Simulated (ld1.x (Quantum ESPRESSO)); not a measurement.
**At: excitation energies, all-electron against TM semilocal**

* Element: astatine
* Generator: ld1.x (Quantum ESPRESSO) 7.5
* Type: norm-conserving Troullier–Martins (semilocal form)
* Functional: LDA (PZ)
* Relativity: scalar-relativistic
* Frozen core: [Xe] 4f14
* Valence charge: 17
* Reference configuration: 5d10 6s2 6p5
* Partial waves: 6p (bound): rc 2.20 bohr; 5d (bound): rc 1.55 bohr; 6s (bound): rc 1.50 bohr
* Local potential: the s channel
* Core correction: Bessel-smoothed model core inside 0.85 bohr

Energies are relative to the spin-unpolarised reference configuration 5d10 6s2 6p5; without spin polarisation the order of configurations can differ from experiment. Spin-polarised rows fill each open shell by Hund’s rule, majority spin first.

| valence configuration | charge | ΔE all-electron (eV) | error AE − PS (meV) |
| --- | --- | --- | --- |
| 5d10 6s2 6p4 | +1 | 10.692 | -3.4 |
| 5d10 6s2 6p3 | +2 | 29.654 | -5.1 |
| 5d10 6s2 6p2 | +3 | 57.609 | -4.7 |
| 5d10 6s2 6p1 | +4 | 95.131 | -4.0 |
| 5d10 6s2 6p4.5 | +0.5 | 4.365 | -1.7 |
| 5d9 6s2 6p6 | 0 | 34.700 | -195 |
| 5d9 6s2 6p5 | +1 | 46.505 | -134 |
| 5d10 6s2 6p5 (spin-polarised) | 0 | -0.110 | +1.6 |
| 5d10 6s2 6p4 (spin-polarised) | +1 | 10.181 | +3.9 |

Levels in the configuration 5d9 6s2 6p5:

```csv
level,all-electron (eV),pseudo (eV)
5d,-53.603,-53.809
6s,-30.328,-30.328
6p,-15.957,-15.874
```

The calculation behind this took 2.2 s on one thread (processor not recorded).
